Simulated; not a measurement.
Relaxations of different proposals for one formula. H6O3Si3, drawn as O1[SiH2]O[SiH2]O[SiH2]1. Multiplicity 1 throughout.

Start A:

```xyz
12

Si    -1.4419    -0.1893     0.7064
O     -0.4428    -1.4975     0.2791
Si     0.6046    -1.1509    -1.0202
O      1.6384     0.1743    -0.6768
Si     0.8789     1.3696     0.2657
O     -0.8203     1.3111     0.1893
H     -1.5753    -0.2116     2.1813
H     -2.7880    -0.3921     0.1354
H      1.4465    -2.3539    -1.2199
H     -0.1175    -0.9502    -2.2923
H      1.2864     1.2131     1.6604
H      1.3312     2.6775    -0.2083
```
Charge 0, spin multiplicity 1.

Level of theory: B3LYP (VWN5)-D3(BJ)/def2-TZVP, restricted as run.

```
                                     start                                                                          first stationary point  final structure  point group  ΔE (kcal/mol)
-  ---------------------------------------  ----------------------------------------------------------------------------------------------  ---------------  -----------  -------------
A  unrefined distance-geometry conformer 3                                                                                         minimum       same bonds          D3h            0.0
B      force-field geometry of the drawing                                                                                         minimum       same bonds          D3h            0.0
C  unrefined distance-geometry conformer 1                                                                                         minimum       same bonds          D3h            0.0
D    flat 2D drawing taken as the geometry  saddle of order 3 (D3h; mode on H; against the end: sorted bond angles differing by up to 70°)       same bonds          D3h            0.0
E  unrefined distance-geometry conformer 4                                                                                         minimum       same bonds          D3h            0.0
```

A symmetric start tends to keep its symmetry and may stop on a saddle point; such points were followed down their imaginary modes. ΔE is the electronic energy of the final structure above the lowest one found. Bonds are judged by distance (1.2 times the sum of covalent radii, 1.32 for bridging hydrogen, 1.5 where pieces are held stiffly; atoms across a flat four-ring of two O, N, S or halogen bridges, and doubly bridged s-block atoms, are not joined). A few starts can't show that the lowest structure is among them. Ring puckers were sampled by these starts alone.
